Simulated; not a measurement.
ZnMe(SMe) (C2H6SZn). Total charge 0; singlet. Geometry relaxed at PBE-D4/def2-SVP.

| atom | x (Å) | y (Å) | z (Å) |
| --- | --- | --- | --- |
| Zn1 | 0.2688 | -0.2057 | -0.8305 |
| C2 | -0.9052 | -1.4148 | -1.7921 |
| H3 | -1.9084 | -0.9654 | -1.9388 |
| H4 | -1.0318 | -2.3700 | -1.2429 |
| H5 | -0.4865 | -1.6494 | -2.7926 |
| S6 | 1.6218 | 1.1638 | 0.2226 |
| C7 | 0.7327 | 1.3201 | 1.8317 |
| H8 | -0.2775 | 1.7598 | 1.7159 |
| H9 | 1.3321 | 2.0080 | 2.4595 |
| H10 | 0.6540 | 0.3535 | 2.3672 |

(1) Estimate the harmonic wavenumbers at RKS PBE-D4/def2-SVP (unscaled). Is this a minimum?

Answers

(1) 12, 82, 96, 126, 171, 362, 565, 664, 670, 690, 916, 932, 1152, 1284, 1378, 1379, 1406, 1407, 2974, 2976, 3073, 3077, 3080, 3081 cm⁻¹. Yes, no mode is imaginary beyond noise. Zero-point energy 188.7 kJ/mol. It took 41 s on 4 threads of Arm Neoverse V1 on a shared host.
